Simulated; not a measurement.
Reactions of C2H6BBr, SMILES `CBCBr`.

Isolated molecules relaxed with PBE0-D4/def2-TZVP; ΔE leaves out vibrations. CBS: MP2 limit from def2 TZ/QZ plus the TZ coupled-cluster correction, frozen cores. This one scheme is used for every species. Functionals use def2-TZVPP. B3LYP here is the variant with VWN-RPA as its local correlation; programs differ in this. For Br, Se outer-core shells are correlated without core-valence functions, which leaves a few kJ/mol of doubt a bond. Scalar relativity is left out up to krypton. One conformer a species, not always the lowest. Close contacts that the SMILES don't draw, and that count in the energies: Br···B 2.47 Å in `CBCBr`; S···B 2.15 Å in `CBCS`; Br···B 2.32 Å in `BCBr`; H···Al 1.95 Å in `CB[NH][AlH2]`.

| reaction | CCSD(T)/CBS(def2) (kcal/mol) |
| --- | --- |
| `CBCBr` + H–F → `FCBr` + `BC` | 28.3 |
| `CBCBr` + H₂S → `CBCS` + HBr | -1.8 |
| `CBCBr` + `O=C(O)O` → `CBOC(=O)O` + `CBr` | ? |
| `CBCBr` + HBr → `BrCBr` + `BC` | ? |
| `CBCBr` + `C[NH][AlH2]` → `C[N](C)[AlH2]` + `BCBr` | 18.2 |
| `CBCBr` + `[NH2][AlH2]` → `CB[NH][AlH2]` + `CBr` | -23.7 |
| `CBCBr` + CH₃NH₂ → `CBNC` + `CBr` | -31.5 |
| `CBCBr` + H–F → `CBF` + `CBr` | -30.6 |
| `CBCBr` + `OC=[Se]` → `CBOC=[Se]` + `CBr` | -25.8 |
| `CBCBr` + `O[SiH2]N[SiH3]` → `CN([SiH3])[SiH2]O` + `BCBr` | ? |

(1) Fill in the missing values. (An estimate is asked.)

Largest T1 diagnostic: 0.017, for `CBOC=[Se]`.

## Answers

(1) The calculation gave: `CBCBr` + `O=C(O)O` → `CBOC(=O)O` + `CBr`: -23.3 kcal/mol; `CBCBr` + HBr → `BrCBr` + `BC`: +22.0 kcal/mol; `CBCBr` + `O[SiH2]N[SiH3]` → `CN([SiH3])[SiH2]O` + `BCBr`: +21.7 kcal/mol.

Wall times of runs on species here (2 to 14 atoms): PBE0-D4/def2-TZVPP single point (23 runs), 0.15 to 10 s each on 2 to 4 threads, plus one NVIDIA H100 GPU for one of the runs; PBE0-D4/def2-TZVP vibrational analysis (18 runs), 1.2 s to 5.2 min each on 2 to 4 threads. They ran on various AMD EPYC, Arm Neoverse and Intel Xeon processors (where recorded). Some hosts and some GPUs were shared with other jobs. The program was a development build.
